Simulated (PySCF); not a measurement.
Ti(CN)3: pyramidal angle varied

Ti(CN)3: Ti(III) (d1), charge 0. The structure is a model geometry with rigid ligands and bond lengths from ionic radii, not a minimum; coordination trigonal planar, point group D3h, metal–donor distances 1.89 Å.

The d shell alone is too small an active space for Ti(CN)3 (an active orbital has only 0.70 squared overlap with the free ion's shell): its levels, fitted parameters, g values and moments show what this model gives and aren't sound predictions.

```
7

Ti    0.0000    0.0000    0.0000
C     1.8900    0.0000    0.0000
N     3.0550    0.0000    0.0000
C    -0.9450    1.6368    0.0000
N    -1.5275    2.6457    0.0000
C    -0.9450   -1.6368    0.0000
N    -1.5275   -2.6457    0.0000
```

Method (PySCF 2.14, density fitting): CASSCF(1,5) with orbitals averaged over all microstates of the shell, strongly contracted NEVPT2 on the averaged canonical orbitals; basis x2c-TZVPall on the metal, x2c-SVPall elsewhere; spin-free X2C; gas phase; spin-orbit coupling by state interaction with the mean-field operator over all roots.

The angle between each bond and z grows from 90° (planar).

```csv
pyramidal angle,group,ground,next state (NEVPT2) / cm⁻¹,orbital energies above the lowest (NEVPT2 fit) / cm⁻¹,μeff(300 K) / μB
90.0°,D3h,2A1',2E'' 326,0 326 326 13016 13016,2.07
95.0°,C3v,2A1,2E 398,0 398 398 13094 13094,2.06
100.0°,C3v,2A1,2E 592,0 592 592 13325 13325,2.00
105.0°,C3v,2A1,2E 854,0 854 854 13704 13704,1.94
110.0°,C3v,2A1,2E 1114,0 1114 1114 14213 14213,1.89
```

The geometry is a model, and the complex may not exist in this form. NEVPT2 on the d shell alone tends to put d–d bands too high for such charged or covalently bound ions.

Run times: 5 timed runs behind this (inputs of 7 atoms) took 7.4 to 16 s of wall time each (median 11 s), on one thread of Arm Neoverse V1. The hosts were shared, so the times are rough.
